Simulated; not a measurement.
Species: N V. Configuration: [He] 2s0.75 3d0.25 (fractional occupations, a model configuration). Calculated with a radial shooting solver on a logarithmic mesh with Libxc functionals: non-relativistic Kohn-Sham, revPBE, spin-polarised, spherical densities, point nucleus; open shells are filled with parallel spins first.

Normalised radial functions P(r) = r R(r), r in bohr:

r,1s down,2s up
0.01385,0.4442,0.1305
0.01733,0.5423,0.1593
0.02151,0.6537,0.1918
0.02691,0.7875,0.2308
0.0334,0.9340,0.2732
0.04179,1.1021,0.3212
0.05186,1.2753,0.3697
0.06489,1.4578,0.4187
0.08053,1.6241,0.4597
0.1007,1.7686,0.4878
0.125,1.8598,0.4914
0.1552,1.8821,0.4603
0.1942,1.8129,0.3786
0.241,1.6481,0.2419
0.3015,1.3843,0.0362
0.3741,1.0696,-0.2156
0.4681,0.7302,-0.5056
0.5809,0.4412,-0.7702
0.7268,0.2199,-0.9732
0.902,0.0909,-1.0406
1.128,0.0276,-0.9450
1.401,0.0063,-0.7244
1.752,0.0009,-0.4486
2.175,0.0001,-0.2242
2.699,0.0000,-0.0850
3.377,0.0000,-0.0218
4.191,0.0000,-0.0039
5.243,0.0000,-0.0004
6.507,0.0000,0.0000

1s down: eigenvalue -483.35 eV, 0 radial nodes, <r> = 0.228 bohr, 90 % of the charge inside 0.408 bohr. 2s up: eigenvalue -91.137 eV, 1 radial node at r = 0.312 bohr, <r> = 1.04 bohr, 90 % of the charge inside 1.60 bohr.

Cost: the calculation behind this took 0.07 s of wall time on one thread (processor not recorded).
